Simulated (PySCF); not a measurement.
**Effect of structural changes**

Level of theory: quadratic response CAM-B3LYP/aug-cc-pVDZ first hyperpolarisability, Taylor convention, gas phase in PySCF. Geometry: PBE0-D3(BJ)/def2-SVP.

Each molecule in one low-energy conformer. The parent is C1=C[C@H]2C=C[C@@H]1C2.

The calculation is non-relativistic, which matters for the atoms heavier than Zn.

Task: How does the norm of the vector part βᵢ = ⅓ Σⱼ (βᵢⱼⱼ + βⱼᵢⱼ + βⱼⱼᵢ) of the static first hyperpolarisability change along this series?
- C1=C[C@H]2C=C[C@@H]1C2 (base)
- FC1=C[C@@H]2C=C[C@H]1C2 (H replaced by F)
- C[Se]C1=C[C@H]2C=C[C@@H]1C2 (H replaced by SeCH3)
- COC1=C[C@H]2C=C[C@@H]1C2 (H replaced by OCH3)
- C#CC1=C[C@H]2C=C[C@@H]1C2 (H replaced by ethynyl)
- CSC1=C[C@H]2C=C[C@@H]1C2 (H replaced by SCH3)

Result: 
| molecule | static β vector norm (au) | static β HRS (au) | S1 (eV) |
| --- | --- | --- | --- |
| C1=C[C@H]2C=C[C@@H]1C2 | 28 | 27 | 5.11 |
| FC1=C[C@@H]2C=C[C@H]1C2 | 177 | 70 | 5.14 |
| C[Se]C1=C[C@H]2C=C[C@@H]1C2 | 177 | 89 | 4.48 |
| COC1=C[C@H]2C=C[C@@H]1C2 | 177 | 76 | 4.92 |
| C#CC1=C[C@H]2C=C[C@@H]1C2 | 191 | 82 | 4.60 |
| CSC1=C[C@H]2C=C[C@@H]1C2 | 167 | 76 | 4.69 |

The norm of the vector part βᵢ = ⅓ Σⱼ (βᵢⱼⱼ + βⱼᵢⱼ + βⱼⱼᵢ) of the static first hyperpolarisability is lowest for C1=C[C@H]2C=C[C@@H]1C2 and highest for C#CC1=C[C@H]2C=C[C@@H]1C2.

Timing: 6 timed runs behind this (inputs of 15 to 19 atoms) took 32 s to 2 min of wall time each (median 60 s), on one thread of Arm Neoverse V2 or Intel Xeon 6975P-C. The hosts were shared, so the times are rough.
